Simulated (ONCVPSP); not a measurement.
# Pseudopotential generation for Pu: ONCV, Wu-Cohen, scalar-relativistic.

```json
{"Element": "plutonium", "Generator": "ONCVPSP 4.0.1", "Type": "optimised norm-conserving Vanderbilt (ONCV)", "Functional": "Wu-Cohen", "Relativity": "scalar-relativistic", "Frozen core": "[Xe] 4f14 5d10", "Valence charge": "16", "Reference configuration": "5f6 6s2 6p6 7s2", "Partial waves": "6s+7s: rc 2.70 bohr, ncon 4, nbas 8, qcut 4 1/bohr, 2 projectors; 6p: rc 2.75 bohr, ncon 4, nbas 8, qcut 4.2 1/bohr, 3 projectors, debl 1.2 Ha; d scattering state at 0.03 Ha: rc 2.95 bohr, ncon 4, nbas 8, qcut 3.8 1/bohr, 3 projectors, debl 1.6 Ha; 5f: rc 1.85 bohr, ncon 5, nbas 9, qcut 9.2 1/bohr, 2 projectors, debl 0.7 Ha", "Local potential": "polynomial inside 1.80 bohr (lpopt 1, dvloc0 0 Ha)", "Core correction": "Teter function, fcfact 3.5, rcfact 1.3"}
```

In the d channel the program set the typed energies aside and used 0.050, 1.650, 3.250 Ha.

All-electron outer shells of the reference configuration (Wu-Cohen, scalar-relativistic, ld1.x):

```json
{"shell": "6s", "level (eV)": "-49.05", "outermost node (bohr)": "0.75", "outermost maximum (bohr)": "1.29"}
{"shell": "6p", "level (eV)": "-22.40", "outermost node (bohr)": "0.85", "outermost maximum (bohr)": "1.56"}
{"shell": "7s", "level (eV)": "-3.88", "outermost node (bohr)": "1.69", "outermost maximum (bohr)": "3.47"}
{"shell": "5f", "level (eV)": "-1.98", "outermost node (bohr)": "0.42", "outermost maximum (bohr)": "0.99"}
```

**Question.** Estimate the cutoffs (Ha) at which the residual kinetic energy of the hardest occupied pseudo-wave falls to 1 and 0.1 mHa per electron.

**Answer.** 36 Ha and 40 Ha.

**Question.** What does a ghost test show?

**Answer.** No bound ghost flagged; no localised positive-energy state flagged.

**Question.** Which valence shell sets the plane-wave cutoff?

**Answer.** 5f: 36 Ha for 1 mHa per electron, against 5 Ha for 6p.

Its largest configuration-test error is -14 meV (5f6 6s2 6p6 7s0). 1 of 4 tests not solved or not reliable.

Timing: the ONCVPSP run behind this needed 27 s on one thread (processor not recorded).
